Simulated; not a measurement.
A set of 12 reactions (group exchange), with CCSD(T)/CBS values in kJ/mol:

| reaction | ΔE |
| --- | --- |
| `[CH3][Ga]([SiH3])[SH]` + `CF` → `[CH3][Ga]([SH])[CH2]F` + SiH₄ | 45.6 |
| `O=C=CF` + `C#N` → `N#CC=C=O` + H–F | -141.0 |
| `C=C[Si](N)(N)Cl` + `CCC(C)Cl` → `N[Si](N)(Cl)Cl` + `C=CC(C)CC` | -117.8 |
| `O=C=N[SiH3]` + `[CH2]1[CH2][GaH]1` → `[SiH3][CH]1[CH2][GaH]1` + `N=C=O` | 26.0 |
| `C[SiH2]C(=O)O` + `OC(=S)S` → `C[SiH2]C(=S)S` + `O=C(O)O` | -40.4 |
| `BNC=C=C` + `C=[CH][AlH][CH3]` → `B[C](=C)[AlH][CH3]` + `C=C=CN` | 134.0 |
| `CCO[Si](C)(F)Cl` + `C=C` → `C=C[Si](C)(F)Cl` + `CCO` | 114.0 |
| `C/C=C(\F)[SeH]` + `[BH2][AlH][OH]` → `[OH][AlH][BH][SeH]` + `C/C=C\F` | -159.7 |
| `FC1([SiH3])C=C1` + CH₄ → `CC1(F)C=C1` + SiH₄ | 20.1 |
| `CBC(Cl)=C=S` + `CC(O)=S` → `CBCC(O)=S` + `S=C=CCl` | 87.0 |
| `OC(=S)[TeH]` + `CNCSC` → `CNC[TeH]` + `CSC(O)=S` | -28.9 |
| `[CH3][Sc]([CH3])[Cl]` + CH₄ → `[CH3][Sc]([CH3])[CH3]` + HCl | 253.5 |

Computed with an electronic-structure code on PBE0-D4/def2-TZVP structures; ΔE is electronic, products minus reactants. CCSD(T)/CBS adds triple-zeta CCSD(T) − MP2 to the extrapolated MP2 energy (def2 sets, frozen cores). This one scheme is used for every species. Double bonds are as drawn, so ΔE can hold a change between cis and trans. DFT in def2-TZVPP. B3LYP here is the variant with VWN-RPA as its local correlation; programs differ in this. Elements past krypton have def2 core potentials. For Ga, Sc, Se, Te outer-core shells are correlated without core-valence functions, which leaves a few kJ/mol of doubt a bond. Scalar relativity is left out up to krypton. One conformer a species, not always the lowest.

Problem. Give the mean, mean absolute and largest difference (level minus CCSD(T)/CBS, kJ/mol) for: PBE-D4, PBE0-D4, B3LYP-D4, ωB97X-V, ωB97M-V, B2PLYP, PBE0, CCSD/def2-TZVPP, HF/def2-QZVPP, MP2/def2-QZVPP, SCS-MP2/def2-QZVPP, HF/CBS(def2), MP2/CBS(def2), CCSD/CBS(def2). (An estimate is asked.)

Solution. Computed: 
```tsv
level	mean	mean absolute	largest
PBE-D4	-1.5	6.0	-26.8
PBE0-D4	-1.0	3.0	8.1
B3LYP-D4	1.7	4.3	-15.5
ωB97X-V	3.5	5.7	23.8
ωB97M-V	1.2	2.7	8.2
B2PLYP	3.0	3.3	9.2
PBE0	-0.2	3.0	-8.9
CCSD/def2-TZVPP	1.9	4.4	19.8
HF/def2-QZVPP	7.1	11.9	45.9
MP2/def2-QZVPP	0.5	5.9	20.5
SCS-MP2/def2-QZVPP	2.5	4.9	23.0
HF/CBS(def2)	7.2	11.9	46.0
MP2/CBS(def2)	0.0	5.5	-19.1
CCSD/CBS(def2)	0.9	2.3	11.2
```

The largest T1 diagnostic in the set is 0.018, for `N=C=O` (customary mark 0.02).

CCSD(T)/CBS is a level of theory with its own doubt, and the functionals carry their triple-zeta basis error, so these figures describe this set and don't rank the functionals.

Wall times of runs on species here (2 to 18 atoms): PBE-D4/def2-TZVPP single point (46 runs), 0.2 to 16 s each on 2 to 4 threads, plus one NVIDIA H100 GPU for 4 of the runs; CCSD(T)/def2-QZVPP single point (8 runs), 0.75 to 28 s each on 2 threads, plus one NVIDIA H100 GPU for one of the runs; MP2/def2-QZVPP single point (38 runs), 4.6 to 61 s each on 2 to 4 threads, plus one NVIDIA H100 GPU for 4 of the runs; PBE0-D4/def2-TZVP vibrational analysis (30 runs), 1.2 s to 4.5 min each on 2 to 4 threads. They ran on various AMD EPYC, Arm Neoverse and Intel Xeon processors (where recorded). Some hosts and some GPUs were shared, and the program was a development build.
